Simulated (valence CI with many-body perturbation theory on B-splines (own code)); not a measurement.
**E1 transitions of Cm63+**

Computed by valence CI with perturbative core correlation (CI+MBPT): five valence electrons over a frozen Dirac-Fock core [Ar] 3d10, radial functions for each j: 9 s, 9 p, 8 d, 6 f, 3 g, 1 h, with the one-electron correlation potential Σ1, the two-electron term Σ2, the three-electron term Σ3, Breit, model QED; selected CI, second order for the rest (own B-spline code, finite nucleus).

No measured spectrum was set against this ion. As an estimate, large intervals hold to a few tenths of a per cent, small ones and those within an open d or f shell to about a per cent. Among the levels kept, up to 520 cm⁻¹ of a level comes from second order outside the variational space, and about a tenth of that is noise between levels of different J, which matters for small intervals.

Lines 1 to 50 of 225 in falling wavelength, among levels below 7820.7 × 10³ cm⁻¹, chosen from the strongest by gf and those to the six lowest levels. Wavelengths and rates use the calculated energies. Electric multipoles are in the length gauge, E1 and E2 with the static RPA response of the core. Weak lines are less certain than strong ones. Lines between different terms over intervals too small for the method are left out, as are lines whose strength nearly cancels. The highest levels of a list are the least certain.

Levels are named by their leading jj configuration (3d3/2^4 stands for four electrons in 3d with j = 3/2), which in mixed levels can hold well under half, so a name can repeat and another be missing. Letters in brackets count levels of one name in rising energy.

```tsv
λ vac (nm)	Upper	Lower	A (s⁻¹)	S (a.u.) with core polarisation	S without
21.69	(4s^2 4p1/2 4p3/2^2) J=3/2	(4s^2 4p1/2^2 4d5/2) J=5/2	7.24e+05	1.46e-05	1.55e-05
19.16	(4s^2 4p1/2 4p3/2^2) J=5/2	(4s^2 4p1/2^2 4d5/2) J=5/2	2.52e+06	5.24e-05	5.54e-05
9.729	(4s 4p1/2^2 4p3/2 4d3/2) J=5/2 [a]	(4s^2 4p1/2 4p3/2 4d3/2) J=3/2 [b]	6.76e+09	1.84e-02	1.94e-02
8.942	(4s 4p1/2^2 4p3/2 4d3/2) J=7/2	(4s^2 4p1/2 4p3/2 4d3/2) J=5/2 [b]	1.77e+10	5.00e-02	5.26e-02
8.449	(4s^2 4p1/2 4p3/2^2) J=3/2	(4s^2 4p1/2^2 4d3/2) J=3/2	9.93e+04	1.18e-07	1.36e-07
8.393	(4s 4p1/2^2 4p3/2 4d3/2) J=3/2 [b]	(4s^2 4p1/2 4p3/2 4d3/2) J=1/2 [b]	6.93e+09	8.09e-03	8.51e-03
8.331	(4s 4p1/2^2 4p3/2 4d3/2) J=3/2 [b]	(4s^2 4p1/2 4p3/2 4d3/2) J=3/2 [b]	1.62e+10	1.84e-02	1.94e-02
8.269	(4s 4p1/2^2 4p3/2 4d5/2) J=9/2	(4s^2 4p1/2 4p3/2 4d5/2) J=9/2	1.99e+10	5.55e-02	5.85e-02
8.230	(4s 4p1/2^2 4p3/2 4d5/2) J=7/2 [a]	(4s^2 4p1/2 4p3/2 4d5/2) J=7/2 [b]	1.26e+10	2.76e-02	2.91e-02
8.143	(4s 4p1/2^2 4p3/2 4d3/2) J=5/2 [a]	(4s^2 4p1/2 4p3/2 4d3/2) J=7/2	5.86e+09	9.37e-03	9.87e-03
8.113	(4s 4p1/2^2 4p3/2 4d5/2) J=7/2 [a]	(4s^2 4p1/2 4p3/2 4d5/2) J=5/2 [b]	1.78e+10	3.74e-02	3.94e-02
8.040	(4s 4p1/2^2 4p3/2^2) J=5/2	(4s^2 4p1/2 4p3/2^2) J=5/2	2.24e+10	3.45e-02	3.63e-02
8.035	(4s^2 4p1/2 4p3/2^2) J=5/2	(4s^2 4p1/2^2 4d3/2) J=3/2	3.68e+07	5.66e-05	5.99e-05
7.944	(4s 4p1/2^2 4p3/2 4d3/2) J=1/2 [b]	(4s^2 4p1/2 4p3/2 4d3/2) J=1/2 [b]	2.30e+10	1.14e-02	1.20e-02
7.811	(4s 4p1/2^2 4p3/2 4d5/2) J=9/2	(4s^2 4p1/2 4p3/2 4d5/2) J=7/2 [a]	3.71e+10	8.72e-02	9.18e-02
7.796	(4s 4p1/2^2 4p3/2 4d3/2) J=5/2 [a]	(4s^2 4p1/2 4p3/2 4d3/2) J=3/2 [a]	9.06e+09	1.27e-02	1.34e-02
7.769	(4s 4p1/2^2 4p3/2 4d5/2) J=5/2 [a]	(4s^2 4p1/2 4p3/2 4d5/2) J=5/2 [a]	2.84e+10	3.95e-02	4.15e-02
7.759	(4s 4p1/2^2 4p3/2 4d3/2) J=5/2 [b]	(4s^2 4p1/2 4p3/2 4d3/2) J=5/2 [b]	1.74e+10	2.40e-02	2.53e-02
7.754	(4s 4p1/2^2 4p3/2 4d3/2) J=3/2 [a]	(4s^2 4p1/2 4p3/2 4d3/2) J=3/2 [a]	2.19e+10	2.02e-02	2.13e-02
7.741	(4s 4p1/2^2 4p3/2 4d3/2) J=7/2	(4s^2 4p1/2 4p3/2 4d3/2) J=7/2	2.86e+10	5.24e-02	5.52e-02
7.732	(4s 4p1/2^2 4p3/2 4d3/2) J=1/2 [a]	(4s^2 4p1/2 4p3/2 4d3/2) J=1/2 [a]	3.36e+10	1.53e-02	1.61e-02
7.731	(4s 4p1/2^2 4p3/2 4d3/2) J=5/2 [a]	(4s^2 4p1/2 4p3/2 4d3/2) J=5/2 [a]	2.79e+10	3.81e-02	4.01e-02
7.731	(4s 4p1/2^2 4p3/2 4d3/2) J=1/2 [a]	(4s^2 4p1/2 4p3/2 4d3/2) J=3/2 [a]	1.48e+10	6.74e-03	7.09e-03
7.729	(4s 4p1/2^2 4p3/2 4d5/2) J=7/2 [b]	(4s^2 4p1/2 4p3/2 4d5/2) J=7/2 [b]	1.04e+10	1.89e-02	1.99e-02
7.690	(4s 4p1/2^2 4p3/2 4d3/2) J=3/2 [a]	(4s^2 4p1/2 4p3/2 4d3/2) J=5/2 [a]	2.31e+10	2.08e-02	2.19e-02
7.664	(4s 4p1/2^2 4p3/2^2) J=5/2	(4s^2 4p1/2 4p3/2^2) J=3/2	3.19e+10	4.25e-02	4.48e-02
7.642	(4s 4p1/2 4p3/2^3) J=5/2	(4s^2 4p3/2^3) J=3/2	3.61e+10	4.77e-02	5.03e-02
7.635	(4s 4p1/2^2 4p3/2 4d5/2) J=5/2 [a]	(4s^2 4p1/2 4p3/2 4d5/2) J=3/2 [a]	3.65e+10	4.81e-02	5.06e-02
7.626	(4s 4p1/2^2 4p3/2 4d5/2) J=7/2 [b]	(4s^2 4p1/2 4p3/2 4d5/2) J=5/2 [b]	1.67e+10	2.92e-02	3.07e-02
7.559	(4s 4p1/2^2 4p3/2 4d5/2) J=1/2	(4s^2 4p1/2 4p3/2 4d5/2) J=3/2 [b]	5.97e+10	2.55e-02	2.68e-02
7.542	(4s^2 4p1/2 4p3/2^2) J=1/2	(4s^2 4p1/2^2 4d3/2) J=3/2	1.31e+04	5.54e-09	3.91e-09
7.489	(4s 4p1/2^2 4p3/2 4d5/2) J=3/2 [b]	(4s^2 4p1/2 4p3/2 4d5/2) J=1/2	3.21e+10	2.66e-02	2.80e-02
7.448	(4s 4p1/2^2 4p3/2^2) J=1/2	(4s^2 4p1/2 4p3/2^2) J=1/2	7.22e+10	2.94e-02	3.10e-02
7.400	(4s 4p1/2^2 4p3/2 4d5/2) J=3/2 [b]	(4s^2 4p1/2 4p3/2 4d5/2) J=3/2 [b]	4.27e+10	3.42e-02	3.60e-02
7.369	(4s 4p1/2^2 4p3/2 4d3/2) J=7/2	(4s^2 4p1/2 4p3/2 4d3/2) J=5/2 [a]	6.34e+09	1.00e-02	1.05e-02
7.367	(4s 4p1/2^2 4p3/2 4d5/2) J=3/2 [a]	(4s^2 4p1/2 4p3/2 4d5/2) J=5/2 [a]	5.23e+10	4.13e-02	4.35e-02
7.364	(4s 4p1/2^2 4p3/2^2) J=3/2	(4s^2 4p1/2 4p3/2^2) J=1/2	6.48e+07	5.11e-05	5.31e-05
7.256	(4s 4p1/2^2 4p3/2 4d5/2) J=7/2 [a]	(4s^2 4p1/2 4p3/2 4d5/2) J=9/2	2.30e+10	3.47e-02	3.65e-02
7.246	(4s 4p1/2^2 4p3/2 4d5/2) J=3/2 [a]	(4s^2 4p1/2 4p3/2 4d5/2) J=3/2 [a]	1.48e+10	1.12e-02	1.17e-02
7.094	(4s 4p1/2^2 4p3/2 4d5/2) J=5/2 [b]	(4s^2 4p1/2 4p3/2 4d5/2) J=7/2 [b]	7.39e+10	7.82e-02	8.22e-02
7.007	(4s 4p1/2^2 4p3/2 4d5/2) J=5/2 [b]	(4s^2 4p1/2 4p3/2 4d5/2) J=5/2 [b]	2.61e+10	2.66e-02	2.80e-02
6.969	(4s 4p1/2 4p3/2^3) J=1/2	(4s^2 4p3/2^3) J=3/2	6.93e+10	2.32e-02	2.44e-02
6.947	(4s 4p1/2^2 4p3/2^2) J=3/2	(4s^2 4p1/2 4p3/2^2) J=5/2	8.50e+10	5.63e-02	5.92e-02
6.920	(4s 4p1/2 4p3/2^3) J=3/2 [b]	(4s^2 4p3/2^3) J=3/2	4.72e+10	3.09e-02	3.25e-02
6.901	(4s 4p1/2^2 4p3/2 4d5/2) J=7/2 [a]	(4s^2 4p1/2 4p3/2 4d5/2) J=7/2 [a]	1.08e+10	1.40e-02	1.47e-02
6.873	(4s 4p1/2^2 4p3/2 4d3/2) J=3/2 [b]	(4s^2 4p1/2 4p3/2 4d3/2) J=1/2 [a]	1.29e+10	8.26e-03	8.68e-03
6.864	(4s 4p1/2^2 4p3/2 4d5/2) J=7/2 [b]	(4s^2 4p1/2 4p3/2 4d5/2) J=9/2	5.68e+10	7.25e-02	7.62e-02
6.839	(4s 4p1/2^2 4p3/2 4d3/2) J=5/2 [b]	(4s^2 4p1/2 4p3/2 4d3/2) J=7/2	8.15e+10	7.72e-02	8.11e-02
6.822	(4s 4p1/2^2 4p3/2 4d3/2) J=3/2 [b]	(4s^2 4p1/2 4p3/2 4d3/2) J=5/2 [a]	4.48e+10	2.81e-02	2.95e-02
6.734	(4s 4p1/2^2 4p3/2^2) J=1/2	(4s^2 4p1/2 4p3/2^2) J=3/2	4.20e+08	1.27e-04	1.32e-04
```

Run time: the run behind this took 4.1 min of wall time on one thread of Arm Neoverse V1. The host was shared with other jobs, which can slow a run.
